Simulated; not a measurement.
Computed with an electronic-structure code on PBE0-D4/def2-TZVP structures; ΔE is electronic, products minus reactants. CBS: def2 TZ/QZ extrapolation, frozen cores. Functionals use def2-TZVPP. Each species was taken in one conformer, which may not be the lowest.

Consider the ligand exchange at the Si–S bond: `CS[Si]S` + NH₃ → `N[Si]S` + CH₃SH.

| level | ΔE (eV) |
| --- | --- |
| PBE0-D4 | 0.08 |
| MP2/def2-TZVPP | 0.03 |

Q: What does CCSD(T)/CBS give? (An estimate is asked.)

A: the program gave: +0.02 eV. The listed levels differ from it by 0.06, 0.01 eV.

Largest T1 diagnostic among the species: 0.015.

In def2-TZVPP, CCSD(T) changes the Hartree–Fock value by +0.19 eV (the triples alone add +0.06 eV) and MP2 changes it by +0.23 eV. From PBE to PBE0 (25 % exact exchange), in def2-TZVPP and without D4, ΔE moves by −0.05 eV.

CCSD(T)/CBS has its own doubt, a few kJ/mol and more with outer-core shells, so smaller differences from it don't rank the levels.

Wall times of runs on species here: PBE0-D4/def2-TZVP vibrational analysis (3 runs), 7.5 to 22 s each. They ran on 2 to 4 threads of various AMD EPYC, Arm Neoverse and Intel Xeon processors. Shared hosts; development build.
